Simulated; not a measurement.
Two members of one family (Series C5H4MeTiX3), computed with an electronic-structure code in the gas phase. The two geometries come from different levels. Binding counts from free atoms in the multiplicity of their measured ground term, without zero-point energy. Names give formal oxidation states. A dash marks a value that wasn't run or was left out as unsound. The structures are stationary points that may keep the symmetry of their start. Remarks come from the PBE and PBE0 runs and from stability tests at other levels; not every state was tested. HOMO above LUMO (over both spins in singlets and doublets, within one spin in higher multiplets; at PBE or PBE0), or a gap under 0.15 eV within one spin, warns that the state may not be the lowest or that an electron is smeared out.

First: Ti(C5H4Me)H3 (singlet, charge 0, PBE-D4/def2-SVP geometry).

```xyz
17

Ti    1.432    0.464    0.312
C    -0.614   -0.596   -0.108
C    -0.698   -2.089   -0.025
C    -0.808    0.322    0.973
C    -0.574    1.641    0.483
C    -0.241    1.546   -0.899
C    -0.269    0.169   -1.265
H    -0.050   -2.571   -0.782
H    -1.739   -2.433   -0.208
H    -0.400   -2.455    0.977
H    -1.075    0.048    2.000
H    -0.593    2.565    1.074
H     0.036    2.386   -1.548
H    -0.051   -0.243   -2.257
H     2.115   -0.514   -0.930
H     1.443   -0.297    1.857
H     2.087    2.058    0.343
```

```tsv
level	HOMO (eV)	LUMO (eV)	gap (eV)	vertical triplet (eV)	binding per atom (eV)
PBE-D4/def2-SVP	-6.29	-2.92	3.36	–	4.47
PBE-D4/def2-TZVP	-6.31	-3.01	3.30	2.93	–
r2SCAN-D4/def2-TZVP	-6.54	-2.84	3.70	2.97	–
PBE0-D4/def2-SVP	-7.49	-1.78	5.71	–	4.35
PBE0-D4/def2-TZVP	-7.43	-1.86	5.57	2.91	4.30
```

Metal–donor distances: 5 × C 2.33 to 2.34 Å, 3 × H 1.72 Å. Remarks: gap within one spin near zero at PBE or PBE0 (triplet).

Second: Ti(C5H4Me)Br3 (singlet, charge 0, r2SCAN-D4/def2-SVP geometry).

```tsv
atom	x (Å)	y (Å)	z (Å)
Ti1	0.4917	1.3173	0.4320
C2	0.0176	-0.8545	-0.3556
C3	1.1028	-1.6958	-0.9439
C4	-0.3642	-0.8005	1.0175
C5	-1.4082	0.1470	1.1601
C6	-1.6968	0.6769	-0.1294
C7	-0.8271	0.0552	-1.0588
H8	1.5200	-1.2309	-1.8483
H9	0.7068	-2.6877	-1.2252
H10	1.9191	-1.8519	-0.2239
H11	0.1058	-1.3597	1.8254
H12	-1.8762	0.4538	2.0953
H13	-2.4221	1.4607	-0.3502
H14	-0.7720	0.2681	-2.1260
Br15	1.5680	2.0969	-1.5438
Br16	2.3152	0.7190	1.8413
Br17	-0.3804	3.2863	1.4334
```

Question: Estimate the same table for the second.

Answer: 
```json
{"level": "PBE-D4/def2-SVP", "HOMO (eV)": "-6.27", "LUMO (eV)": "-3.72", "gap (eV)": "2.54", "vertical triplet (eV)": "–", "binding per atom (eV)": "4.73"}
{"level": "PBE-D4/def2-TZVP", "HOMO (eV)": "-6.37", "LUMO (eV)": "-3.79", "gap (eV)": "2.58", "vertical triplet (eV)": "–", "binding per atom (eV)": "–"}
{"level": "r2SCAN-D4/def2-TZVP", "HOMO (eV)": "-6.62", "LUMO (eV)": "-3.79", "gap (eV)": "2.83", "vertical triplet (eV)": "2.61", "binding per atom (eV)": "–"}
{"level": "PBE0-D4/def2-SVP", "HOMO (eV)": "-7.42", "LUMO (eV)": "-3.00", "gap (eV)": "4.42", "vertical triplet (eV)": "–", "binding per atom (eV)": "4.59"}
{"level": "PBE0-D4/def2-TZVP", "HOMO (eV)": "-7.46", "LUMO (eV)": "-2.97", "gap (eV)": "4.49", "vertical triplet (eV)": "2.48", "binding per atom (eV)": "4.54"}
```

Metal–donor distances: 5 × C 2.35 to 2.36 Å, 3 × Br 2.38 Å. Remarks: gap within one spin near zero at PBE or PBE0 (triplet), HOMO above LUMO (triplet).

Wall time of the runs with 17 atoms in the input: PBE-D4/def2-SVP single point (2 runs), 4.4 to 9 s each on 2 to 4 threads; PBE0-D4/def2-SVP single point (2 runs), 6 to 18 s each on 2 to 4 threads; r2SCAN-D4/def2-TZVP single point (4 runs), 6 to 94 s each on 2 to 4 threads, plus one NVIDIA H100 GPU for 2 of the runs; PBE0-D4/def2-TZVP single point (6 runs), 5.5 s to 2.8 min each on 2 to 4 threads, plus one NVIDIA H100 GPU for 3 of the runs; PBE-D4/def2-TZVP single point (4 runs), 6.5 to 46 s each on 2 to 4 threads, plus one NVIDIA H100 GPU for one of the runs; r2SCAN-D4/def2-SVP relaxation, 31 s on one NVIDIA H100 GPU, with 2 threads; PBE-D4/def2-SVP relaxation, 38 s on 4 threads. They ran on 2 to 4 threads of AMD EPYC 7R13 or Arm Neoverse N1, plus one NVIDIA H100 GPU for 7 of the runs. Launch command of the longest: `dft run in.yaml --threads 4 --pin off --events-out ev --progress --plain --max-ram 4787MiB`. Each time covers all that its run computed. The hosts and some GPUs were shared with other jobs. The program was a development build.
